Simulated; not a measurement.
[TcO(CH3)4]- (C4H12OTc⁻): single points at one geometry.

```yaml
crystal:
  periodic: [false, false, false]
  atoms:
    - {symbol: Tc, position_ang: [0.002642, -0.000279, 0.771316]}
    - {symbol: O, position_ang: [0.008505, -0.001012, 2.451239]}
    - {symbol: C, position_ang: [1.962848, -0.006187, -0.077248]}
    - {symbol: H, position_ang: [2.592786, 0.755088, 0.434462]}
    - {symbol: H, position_ang: [1.897615, 0.308817, -1.142754]}
    - {symbol: H, position_ang: [2.482063, -0.991040, -0.051279]}
    - {symbol: C, position_ang: [0.005867, 1.963199, -0.069668]}
    - {symbol: H, position_ang: [-0.311785, 1.901830, -1.134616]}
    - {symbol: H, position_ang: [0.990626, 2.482620, -0.044255]}
    - {symbol: H, position_ang: [-0.754296, 2.591018, 0.446285]}
    - {symbol: C, position_ang: [-1.963374, 0.006372, -0.063668]}
    - {symbol: H, position_ang: [-2.482297, 0.991267, -0.033726]}
    - {symbol: H, position_ang: [-2.589760, -0.754985, 0.452267]}
    - {symbol: H, position_ang: [-1.905695, -0.308375, -1.129685]}
    - {symbol: C, position_ang: [-0.006455, -1.963123, -0.071140]}
    - {symbol: H, position_ang: [-0.991331, -2.482070, -0.040979]}
    - {symbol: H, position_ang: [0.755890, -2.591396, 0.441030]}
    - {symbol: H, position_ang: [0.306121, -1.901735, -1.137584]}
basis:
  gaussian: {orbitals: def2-TZVPD, initial_orbitals: start.molden}
total_charge: -1
hamiltonian: {xc: r2scan, dispersion: d4}
scf: {omitted_lower_state_checks: [starts]}
output: {forces: true, orbitals: {seedname: orbitals}}
```

The file start.molden holds the orbitals of an earlier run on this structure, at another level or in another basis.

```sh
$ dft run in.yaml --threads 4 --pin off --events-out ev --progress --plain --max-ram 8704MiB
```

Shortened log:

```
Functional definition: r2SCAN
1846 factors; their error is unknown
mean field evaluation 1: about -8591.9013 eV, gradient 6.1e0 eV
mean field evaluation 2: about -8591.9851 eV, gradient 8.1e-2 eV
mean field evaluation 4: about -8591.9503 eV, gradient 6.3e-4 eV
mean field -8591.95030344 eV, -315.7483498182 hartree, gradient 1.4e-5 eV, S^2 0.000000; 0 other end points of the search recorded, 0 dependent functions left out
reference -8591.95032651 eV, -315.7483506661 hartree; 30, 30 occupied and 306, 306 virtual orbitals, 1846 factors
Total energy: -8592.09860492 eV, -315.7537997973 hartree
Atom 0 at     0.002642    -0.000279     0.771316 Å, force     0.000881     0.000019     0.342837 eV/Å
Atom 1 at     0.008505    -0.001012     2.451239 Å, force    -0.001856     0.000224    -0.553518 eV/Å
Atom 2 at     1.962848    -0.006187    -0.077248 Å, force     0.288649     0.041572    -0.159683 eV/Å
Atom 3 at     2.592786     0.755088     0.434462 Å, force    -0.235985    -0.295695    -0.202324 eV/Å
Atom 4 at     1.897615     0.308817    -1.142754 Å, force     0.027353    -0.119825     0.420507 eV/Å
Atom 5 at     2.482063    -0.991040    -0.051279 Å, force    -0.200467     0.378752    -0.005365 eV/Å
Atom 6 at     0.005867     1.963199    -0.069668 Å, force    -0.041672     0.289324    -0.158481 eV/Å
Atom 7 at    -0.311785     1.901830    -1.134616 Å, force     0.120800     0.025903     0.420226 eV/Å
Atom 8 at     0.990626     2.482620    -0.044255 Å, force    -0.378559    -0.200824    -0.005142 eV/Å
Atom 9 at    -0.754296     2.591018     0.446285 Å, force     0.295327    -0.235203    -0.203999 eV/Å
Atom 10 at    -1.963374     0.006372    -0.063668 Å, force    -0.289919    -0.041553    -0.157574 eV/Å
Atom 11 at    -2.482297     0.991267    -0.033726 Å, force     0.200465    -0.378829    -0.006934 eV/Å
Atom 12 at    -2.589760    -0.754985     0.452267 Å, force     0.234613     0.295664    -0.203992 eV/Å
Atom 13 at    -1.905695    -0.308375    -1.129685 Å, force    -0.024376     0.119724     0.420679 eV/Å
Atom 14 at    -0.006455    -1.963123    -0.071140 Å, force     0.041129    -0.289207    -0.158578 eV/Å
Atom 15 at    -0.991331    -2.482070    -0.040979 Å, force     0.378624     0.200648    -0.006865 eV/Å
Atom 16 at     0.755890    -2.591396     0.441030 Å, force    -0.296076     0.235161    -0.202637 eV/Å
Atom 17 at     0.306121    -1.901735    -1.137584 Å, force    -0.118930    -0.025853     0.420842 eV/Å
Dipole moment:    -0.000440     0.000036    -0.141616 e Å
Checks for a lower state left out: starts
```

Run time 7.5 s (4 threads of Intel Xeon Platinum 8488C on a shared host).

The first input with `hamiltonian: {xc: {name: B2PLYP}}` and without the key `output` (abridged; 14 s):

```
Functional definition: B2PLYP
mean field -8571.08350752 eV, -314.9815092121 hartree, gradient 2.4e-6 eV, S^2 0.000000
5 core orbitals not correlated: weight in the atoms' cores, before any rotation towards them, 1.000 or more for the frozen orbitals, at most 0.000 for the correlated occupied ones
second order -53.10735926 eV of doubles, -0.00000000 eV of singles
Total energy: -8585.42273840 eV, -315.5084662276 hartree
Checks for a lower state left out: starts
```

The first input with `gaussian: {orbitals: def2-SVPD, initial_orbitals: start.molden}`, `hamiltonian: {xc: {text: "exchange = 0.90*pbe_x + 0.10*exact_x\ncorrelation = pbe_c"}}`, `output: {orbitals: {seedname: orbitals}}` (abridged; 3.3 s):

```
Functional definition: unnamed
mean field -8579.10616564 eV, -315.2763364604 hartree, gradient 1.7e-5 eV, S^2 0.000000
Total energy: -8579.10622313 eV, -315.2763385729 hartree
Checks for a lower state left out: starts
```

As the first input, with `gaussian: {orbitals: def2-SVPD, initial_orbitals: start.molden}`, `hamiltonian: {xc: pbe, dispersion: d4}`, `output: {orbitals: {seedname: orbitals}}` (abridged; 2.4 s):

```
Functional definition: PBE
mean field -8579.57566749 eV, -315.2935903349 hartree, gradient 1.1e-5 eV, S^2 0.000000
Total energy: -8580.14930804 eV, -315.3146712365 hartree
Checks for a lower state left out: starts
```

The first input with `hamiltonian: {xc: hse06, dispersion: d4}`, `output: {orbitals: {seedname: orbitals}}` (abridged; 7 s):

```
Functional definition: HSE06
mean field -8585.61895118 eV, -315.5156769143 hartree, gradient 1.4e-5 eV, S^2 0.000000
Total energy: -8586.07637174 eV, -315.5324868097 hartree
Checks for a lower state left out: starts
```

As the first input, with `hamiltonian: {xc: pbe}`, `correlation: {method: rpa}` and without the key `output` (abridged; 14 s):

```
Functional definition: PBE
mean field -8587.15946335 eV, -315.5722896925 hartree, gradient 8.5e-6 eV, S^2 0.000000
5 core orbitals not correlated: weight in the atoms' cores, before any rotation towards them, 1.000 or more for the frozen orbitals, at most 0.000 for the correlated occupied ones
Total energy: -8590.47522729 eV, -315.6941417696 hartree
Checks for a lower state left out: starts
```

As the first input, with `hamiltonian: {xc: {name: r2SCANh}, dispersion: d4}`, `output: {orbitals: {seedname: orbitals}}` (abridged; 7.5 s):

```
Functional definition: r2SCANh
mean field -8590.75857224 eV, -315.7045545044 hartree, gradient 2.0e-5 eV, S^2 0.000000
Total energy: -8590.91592642 eV, -315.7103371641 hartree
Checks for a lower state left out: starts
```

Geometry: PBE-D4/def2-SVPD.

In the def2 sets Tc takes a core potential; there is no spin–orbit coupling. HSE06 is defined as in plane-wave codes, on full-range PBE exchange. Correlated methods freeze 5 core orbitals; core or outer-core shells of Tc are correlated, in sets that lack core-valence functions. At r2SCAN-D4/def2-TZVPD, PBE with 10 % exact exchange/def2-SVPD, PBE-D4/def2-SVPD, r2SCANh-D4/def2-TZVPD the highest occupied level of the charge -1 singlet lies above zero (up to 0.92 eV). By energy differences its removal costs 2.04 eV (vertical, to the charge 0 doublet, at PBE0-D4/def2-TZVPD), and other spins of that charge weren't run. At B2PLYP/def2-TZVPD, RPA@PBE/def2-TZVPD the test of the restricted singlet for broken spin symmetry was undecided.
